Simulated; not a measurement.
Ra III, 86 electrons, occupied as [Rn]. Calculated with a radial shooting solver on a logarithmic mesh with Libxc functionals: scalar-relativistic Kohn-Sham, Slater X-alpha with alpha = 0.599, spin-polarised, spherical densities, point nucleus.

X-ray form factor f0, the Fourier transform of the density (f0(0) = 86):

sin(theta)/lambda (1/angstrom)  f0 (electrons)
0.05                                    84.939
0.1                                     82.055
0.15                                    78.059
0.2                                     73.693
0.25                                    69.455
0.3                                     65.554
0.4                                     58.763
0.5                                     52.939
0.6                                     47.829
0.8                                     39.535
1                                       33.282
1.25                                    27.196
1.5                                     22.454
2                                       16.516

Timing: the run behind this took 0.35 s of wall time on one thread (processor not recorded).
